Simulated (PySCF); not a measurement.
Isomers of C8H11OP, mass 154.055 u with the commonest isotopes. Theory: PBE0/pcSseg-1 in PySCF (dipole) on a GFN2-xTB geometry, gas phase. One conformer each, none proved a minimum here; rigid rotors.

Question: Order these by rotational constant B, smallest first.
A. `[CH3:1][O:2][c:3]1[cH:4][p:5][c:6]([CH3:7])[c:8]([CH3:9])[cH:10]1` with C1–O2–C3–C4 0°
B. `[CH3:1][C:2]#[C:3][P:4]1[CH2:5][CH2:6][C:7](=[O:8])[CH2:9][CH2:10]1` with C3–P4–C5–C6 -160°, P4–C5–C6–C7 65°, C5–C6–C7–O8 120°, C6–C7–C9–C10 60°
C. `[CH2:1]=[CH:2][p:3]1[c:4]([CH3:5])[cH:6][cH:7][c:8]1[O:9][CH3:10]` with C1–C2–P3–C4 -122°, C7–C8–O9–C10 3°
D. `[CH3:1][O:2][c:3]1[c:4]([CH3:5])[cH:6][cH:7][p:8][c:9]1[CH3:10]` with C1–O2–C3–C4 88°
E. `[CH3:1][C:2](=[O:3])[P:4]1[CH:5]=[CH:6][CH:7]([CH3:8])[CH:9]=[CH:10]1` with C1–C2–P4–C5 -50°, C2–P4–C5–C6 -133°, C5–C6–C7–C8 -82°, C6–C7–C9–C10 -39°, C2–P4–C10–C9 135°

Answer: B (559.1 MHz), E (788.1 MHz), A (811.3 MHz), C (950.5 MHz), D (1139 MHz).

Question: Order these by radius of gyration √(Σ m r²/M), smallest first.
A. `[CH3:1][O:2][c:3]1[c:4]([CH3:5])[cH:6][cH:7][p:8][c:9]1[CH3:10]` with C1–O2–C3–C4 88°
B. `[CH3:1][C:2](=[O:3])[P:4]1[CH:5]=[CH:6][CH:7]([CH3:8])[CH:9]=[CH:10]1` with C1–C2–P4–C5 -50°, C2–P4–C5–C6 -133°, C5–C6–C7–C8 -82°, C6–C7–C9–C10 -39°, C2–P4–C10–C9 135°
C. `[CH3:1][C:2]#[C:3][P:4]1[CH2:5][CH2:6][C:7](=[O:8])[CH2:9][CH2:10]1` with C3–P4–C5–C6 -160°, P4–C5–C6–C7 65°, C5–C6–C7–O8 120°, C6–C7–C9–C10 60°
D. `[CH3:1][O:2][c:3]1[cH:4][p:5][c:6]([CH3:7])[c:8]([CH3:9])[cH:10]1` with C1–O2–C3–C4 0°

Answer: A (2.202 Å), B (2.264 Å), D (2.367 Å), C (2.568 Å).

Question: Order these by rotational constant A, largest first.
A. `[CH3:1][O:2][c:3]1[cH:4][p:5][c:6]([CH3:7])[c:8]([CH3:9])[cH:10]1` with C1–O2–C3–C4 0°
B. `[CH3:1][C:2]#[C:3][P:4]1[CH2:5][CH2:6][C:7](=[O:8])[CH2:9][CH2:10]1` with C3–P4–C5–C6 -160°, P4–C5–C6–C7 65°, C5–C6–C7–O8 120°, C6–C7–C9–C10 60°
C. `[CH2:1]=[CH:2][p:3]1[c:4]([CH3:5])[cH:6][cH:7][c:8]1[O:9][CH3:10]` with C1–C2–P3–C4 -122°, C7–C8–O9–C10 3°
D. `[CH3:1][C:2](=[O:3])[P:4]1[CH:5]=[CH:6][CH:7]([CH3:8])[CH:9]=[CH:10]1` with C1–C2–P4–C5 -50°, C2–P4–C5–C6 -133°, C5–C6–C7–C8 -82°, C6–C7–C9–C10 -39°, C2–P4–C10–C9 135°
E. `[CH3:1][O:2][c:3]1[c:4]([CH3:5])[cH:6][cH:7][p:8][c:9]1[CH3:10]` with C1–O2–C3–C4 88°

Answer: B (2577 MHz), D (2498 MHz), A (2065 MHz), C (1631 MHz), E (1559 MHz).

| SMILES | point group | Ia (u·Å²) | Ib (u·Å²) | Ic (u·Å²) | κ | μa (D) | μb (D) | μc (D) |
| --- | --- | --- | --- | --- | --- | --- | --- | --- |
| COc1cpc(C)c(C)c1 | Cs | 244.68 | 622.95 | 858.16 | -0.70 | 0.68 | 0.89 | 0.00 |
| COc1c(C)ccpc1C | C1 | 324.15 | 443.69 | 726.17 | 0.03 | 1.99 | 0.77 | 1.18 |
| CC(=O)P1C=CC(C)C=C1 | C1 | 202.29 | 641.27 | 735.28 | -0.89 | 1.53 | 2.34 | 0.65 |
| CC#CP1CCC(=O)CC1 | near Cs | 196.08 | 903.92 | 932.57 | -0.98 | 2.82 | 0.00 | 0.46 |
| C=Cp1c(C)ccc1OC | C1 | 309.89 | 531.68 | 761.11 | -0.41 | 0.80 | 0.56 | 1.34 |

Cost: 5 timed runs behind this (PBE0/pcSseg-1 NMR shielding; inputs of 21 atoms) took 42 s to 2.9 min of wall time each (median 58 s), on one thread of Arm Neoverse V2 or Intel Xeon Platinum 8581C (where recorded). Some hosts were shared with other jobs, which can slow a run.
